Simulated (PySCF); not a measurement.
## Ionisation energy of Th(72+) by level of theory

Th(72+) [Ar] (1S) → Th(73+) [Ne] 3s2 3p5 (2P), as a difference of total energies. All numbers are calculated (PySCF 2.14, scalar relativity by spin-free X2C-1e, in an uncontracted even-tempered set (17 s from 24 bohr⁻², ratio 2.5; 13 p from 31 bohr⁻², ratio 2.5; 4 d from 120 bohr⁻², ratio 2.7; 4 f from 190 bohr⁻², ratio 2.7)). Correlated levels: outer shells: 1s2 frozen; virtual orbitals above 40 to 60 times the deepest correlated orbital energy dropped. The calculations carry no spin-orbit coupling.

| method | ionisation energy (eV) |
| --- | --- |
| UHF | 9493.0 |
| MP2 (outer shells) | 9494.4 |
| SCS-MP2 (outer shells) | 9494.2 |
| CCSD (outer shells) | 9494.3 |
| CCSD(T) (outer shells) | 9494.3 |

A first-order spin-orbit estimate (lowest level to lowest level, LS coupling) adds -270.3 eV.

Breit and QED terms and the two-electron picture change are absent.

For comparison: 9220 ± 70 eV (theoretical estimate listed by NIST; NIST Atomic Spectra Database, ionization energies).
